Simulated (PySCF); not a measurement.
The numbers are results of PBE-D3(BJ)/def2-TZVP // B3LYP-D3(BJ)/def2-TZVP (PySCF), not measurements. Gas-phase values, no solvent. One relaxed conformer stands for a flexible species; it need not be the lowest. Excitations are Tamm–Dancoff values on a coarser integration grid. The basis has no diffuse functions, so Rydberg states are missing or too high.

Reference species (SMILES): `NC(N)[SiH3]` (neutral, multiplicity 1).

```
Quantity                 Result
----------------------  -------
S1–T1 gap (TDA)         0.22 eV
S1 oscillator strength    0.020
```

Changed species: `N[SiH2]NC`.

Problem. Predict the effect on the S1–T1 gap (TDA) and S1 oscillator strength.

Solution. the S1–T1 gap (TDA) rises by 0.05 eV, to 0.27 eV; the S1 oscillator strength rises by 0.015, to 0.035.
